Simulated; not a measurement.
The gradient vanishes at this geometry of GaH4 (point group D4h).

```xyz
5

Ga     0.0000     0.0000     0.0000
H      1.6325     0.0000    -0.0002
H      0.0000     1.6325     0.0003
H     -1.6325     0.0000    -0.0002
H      0.0000    -1.6325     0.0003
```
Charge 0, spin multiplicity 2.

**Question.** A frequency calculation with frozen-core CCSD(T)/def2-TZVP, unrestricted as run follows. What does it show?

**Answer.** Saddle of order 3, 794i, 283i, 283i cm⁻¹. Modes (cm⁻¹): 794i, 283i, 283i, 647, 924, 1269, 1670, 1670, 1756. The lowest imaginary mode moves mainly H2, H3, H4, H5. Stepping along it and relaxing lowers the energy by 10.3 kcal/mol: the bonds are kept, in a shape that is four-coordinate with largest angles of 141° and 141° (that point against this one: sorted bond angles differing by up to 39°), and the point group is then D2d (saddle of order 2, 499i, 499i cm⁻¹). Further pushes lead 28.5 kcal/mol lower still, to a minimum of the loosely bound pieces (complex of GaH2 + H2 (closest contact Ga···H 2.4 Å), [GaH2].[H][H]; an H2 unit (H–H 0.75 Å) sits side-on at Ga; Cs). At the final point <S²> of the reference = 0.75. At the end point: Which piece holds the spin is not read from the run. At the end point: Distances between the pieces and their soft modes are only loosely converged.
